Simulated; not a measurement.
The numbers below are computed, except where a source is named.
Species: Ra+. Configuration: [Rn] 7s1.

Code: a radial shooting solver on a logarithmic mesh with Libxc functionals. Model: scalar-relativistic Kohn-Sham, Slater X-alpha with alpha = 0.984, spin-polarised, spherical densities, finite nucleus; open shells are filled with parallel spins first (spin-orbit coupling, left out, can overturn this in heavy ions); Fermi nuclear charge, rms radius 5.7211 fm.

Energy parts (eV):
part                   energy
total              -684095.52
kinetic             789959.31
electron-nucleus  -1715347.54
Hartree             258052.35
exchange            -16759.64

Orbitals (lengths in bohr, moments of r in powers of bohr):
orbital  occ.  eigenvalue (eV)      <r>   <1/r>       <r^4>      <r^2>
1s up       1        -104513.0  0.01455   113.6   2.463e-07  0.0002956
1s down     1        -104513.0  0.01455   113.6   2.463e-07  0.0002956
2s up       1        -19290.07  0.06107   26.79  0.00003428   0.004432
2s down     1        -19290.07  0.06107   26.79  0.00003428   0.004432
2p up       3        -16288.56  0.05623   22.90  0.00002986   0.003872
2p down     3        -16288.56  0.05623   22.90  0.00002986   0.003872
3s up       1        -4814.437   0.1573   9.922    0.001209    0.02833
3s down     1        -4814.433   0.1573   9.922    0.001209    0.02833
3p up       3        -3969.081   0.1604   8.814    0.001395    0.02986
3p down     3        -3969.077   0.1604   8.814    0.001395    0.02986
3d up       5        -3183.124   0.1455   8.223    0.001068    0.02475
3d down     5        -3183.120   0.1455   8.223    0.001068    0.02475
4s up       1        -1198.651   0.3420   4.321     0.02493     0.1319
4s down     1        -1198.644   0.3420   4.321     0.02493     0.1319
4p up       3        -920.6946   0.3661   3.844     0.03383     0.1522
4p down     3        -920.6868   0.3661   3.844     0.03383     0.1522
4d up       5        -622.9572   0.3806   3.476     0.04300     0.1667
4d down     5        -622.9486   0.3806   3.476     0.04300     0.1667
4f up       7        -300.4411   0.3817   3.129     0.05349     0.1714
4f down     7        -300.4324   0.3817   3.129     0.05349     0.1714
5s up       1        -259.8936   0.7238   1.916      0.4829     0.5855
5s down     1        -259.8766   0.7238   1.916      0.4828     0.5855
5p up       3        -175.8236   0.8142   1.659      0.7962     0.7441
5p down     3        -175.8001   0.8141   1.659      0.7960     0.7440
5d up       5         -83.3283   0.9733   1.353       1.784      1.078
5d down     5         -83.2939   0.9732   1.353       1.782      1.078
6s up       1         -45.1133    1.631  0.8020       12.77      2.974
6s down     1         -45.0260    1.626  0.8040       12.47      2.950
6p up       3         -25.6674    2.014  0.6381       31.34      4.568
6p down     3         -25.3708    1.984  0.6469       28.66      4.412
7s up       1          -9.5177    4.004  0.3125       451.5      17.82
7s down     0          -7.3016    3.920  0.3248       445.8      17.28

The highest occupied level is 7s up at -9.518 eV. The density falls to 0.001 e/bohr^3 at r = 4.67 bohr. Summed over all electrons, <r^2> = 72.86 bohr^2, which gives a Langevin (diamagnetic) susceptibility term of -57.7 x 10^-6 cm^3/mol. The spin density at the nucleus is 123.0 e/bohr^3 (1s 0.6, 2s 0.1, 3s 0.0, 4s -0.1, 5s -0.3, 6s -4.1, 7s 126.7). The electron density at the nucleus is 4.854e+06 e/bohr^3 (large components only). Spin moment in Bohr magnetons: 1. For comparison, the ionisation energy in NIST's Atomic Spectra Database is 10.147 eV (measured). In exact Kohn-Sham theory the highest level is minus the ionisation energy, but local and semilocal functionals leave it too shallow, through self-interaction and a potential that decays too fast; potentials with the right tail come closer.

Run time: the calculation behind this took 0.38 s of wall time on one thread (processor not recorded).
